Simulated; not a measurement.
Input (CCSD(T)/cc-pwCVTZ):
A basis named .json is the Basis Set Exchange file of that set.

Input:
```yaml
crystal:
  periodic: [false, false, false]
  atoms:
    - {symbol: C, position_ang: [-1.96307115, -0.16893015, 0.05252244]}
    - {symbol: C, position_ang: [-0.74668750, -0.97211734, 0.05639048]}
    - {symbol: C, position_ang: [0.56189315, -0.82968453, 0.02018289]}
    - {symbol: C, position_ang: [1.16996725, 0.46314413, -0.04584051]}
    - {symbol: N, position_ang: [1.64287786, 1.51366592, -0.09899561]}
    - {symbol: H, position_ang: [-1.72094497, 0.90104257, 0.00396535]}
    - {symbol: H, position_ang: [-2.59178843, -0.41875240, -0.80542916]}
    - {symbol: H, position_ang: [-2.55073987, -0.34810364, 0.95602666]}
    - {symbol: H, position_ang: [1.23071778, -1.68432065, 0.03887464]}
basis:
  gaussian:
    orbitals: cc-pwCVTZ.json
magnetization: {spin_polarized: true, initial_magnetization: 1}
correlation: {method: ccsd_t, electrons: outside_noble_gas}
```

Output:

```
Functional definition: HF
integrals: 3.28 GiB planned
1590 factors; integrals over basis functions are off by at most 9.2e-4 eV
mean field: 1.25 GiB planned
mean field evaluation 1: about -5662.2918 eV, gradient 2.6e1 eV
mean field evaluation 2: about -5662.2975 eV, gradient 2.6e1 eV
mean field evaluation 4: about -5666.2291 eV, gradient 5.1e0 eV
mean field evaluation 8: about -5666.4827 eV, gradient 6.1e-1 eV
mean field evaluation 16: about -5666.5910 eV, gradient 9.4e-2 eV
mean field evaluation 32: about -5666.5353 eV, gradient 4.8e-1 eV
mean field evaluation 64: about -5662.2757 eV, gradient 1.3e-2 eV
mean field evaluation 96: about -5660.4884 eV, gradient 3.3e0 eV
mean field -5666.59134505 eV, -208.2433909772 hartree, gradient 2.6e-6 eV, S^2 1.067720; 3 other end points of the search recorded, 0 dependent functions left out
determinant -5666.59134505 eV, -208.2433909772 hartree, with singles and doubles -5689.21146195 eV, -209.0746649405 hartree
determinant -5663.61221687 eV, -208.1339100358 hartree, with singles and doubles -5686.08399283 eV, -208.9597325703 hartree
5 core orbitals not correlated
reference -5666.59134505 eV, -208.2433909772 hartree; 13, 12 occupied and 253, 254 virtual orbitals, 1590 factors
second order -21.23116937 eV of doubles, -0.00000000 eV of singles
coupled cluster: 5.17 GiB planned
cycle   1  -22.27201026 eV  change    -1.9e0 eV  update   3.1e-2
cycle   2  -22.35500436 eV  change   -8.3e-2 eV  update   8.2e-3
cycle   3  -22.34623597 eV  change    8.8e-3 eV  update   4.4e-3
cycle   4  -22.35564535 eV  change   -9.4e-3 eV  update   2.6e-3
cycle   5  -22.36016946 eV  change   -4.5e-3 eV  update   1.3e-3
cycle   6  -22.36249908 eV  change   -2.3e-3 eV  update   5.6e-4
cycle   7  -22.36357286 eV  change   -1.1e-3 eV  update   2.0e-4
cycle   8  -22.36383108 eV  change   -2.6e-4 eV  update   8.7e-5
cycle   9  -22.36389013 eV  change   -5.9e-5 eV  update   4.1e-5
cycle  10  -22.36387611 eV  change    1.4e-5 eV  update   2.0e-5
coupled cluster: 5.22 GiB planned
perturbative correction -1.13691126 eV, -0.0417807182 hartree
Total energy: -5690.09213243 eV, -209.1070289838 hartree
```

It need not be the lowest isomer of its formula.

The determinant is spin-contaminated: <S^2> is 1.07 against 0.75 for a pure state.
